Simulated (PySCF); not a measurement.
**Computed properties of Al(F)(OH)2(OH2) (AlFH4O3), SMILES O.[OH][Al]([OH])[F] (of its parts, which are bonded in the computed structure), neutral, multiplicity 1**

Al(F)(OH)2(OH2) (AlFH₄O₃), SMILES O.[OH][Al]([OH])[F] (of its parts, which are bonded in the computed structure), neutral, multiplicity 1. Geometry: B3LYP-D3(BJ)/def2-SVP. The structure was generated by enumeration; whether it is a known compound was not checked. Other conformers were not sampled. All values are computed for the isolated molecule unless a solvent is named; none is compared with measurement here.

**Structure.** All 21 harmonic modes at B3LYP-D3(BJ)/def2-SVP (PySCF) are real, so it is a minimum.

**Vibrations.** The strongest infrared lines (harmonic, unscaled, degenerate partners summed) lie at 613 cm⁻¹ (176 km/mol, H 73 %, O 23 %), 905 cm⁻¹ (170 km/mol, Al 51 %, F 25 %, O 15 %, H 9 %), 637 cm⁻¹ (168 km/mol, H 68 %, O 24 %, F 8 %). The softest mode is at 124 cm⁻¹ and the zero-point energy is 34.8 kcal/mol.

**Electronic structure.** B3LYP/def2-TZVP (PySCF) places the frontier levels at -8.30 and -0.61 eV, a gap of 7.69 eV, and gives a dipole moment of 2.43 D and a mean polarisability of 34.4 bohr³. PBE/def2-TZVP (PySCF) at the same geometry gives -6.84 and -1.12 eV, so its gap is 1.97 eV narrower. An orbital gap is neither the optical nor the fundamental gap.

**Excitations.** TDA-PBE0/def2-SVPD (PySCF) has S1 at 6.93 eV (179 nm, f = 0.009, weak); the most intense of the 10 singlets computed lies at 8.86 eV (f = 0.08). T1 (TDA) is at 6.71 eV, 0.22 eV under S1. TDA-PBE/def2-SVPD (PySCF) puts S1 at 5.62 eV. No vertical singlet excitation falls in the visible range (under 3.1 eV).

**NMR.** GIAO shifts at B3LYP/pcSseg-1 (PySCF) (non-relativistic, atoms alike by connectivity averaged): ¹H from 1.1 to 4.1 ppm against TMS; ¹⁹F at -213.4 ppm against CFCl3.
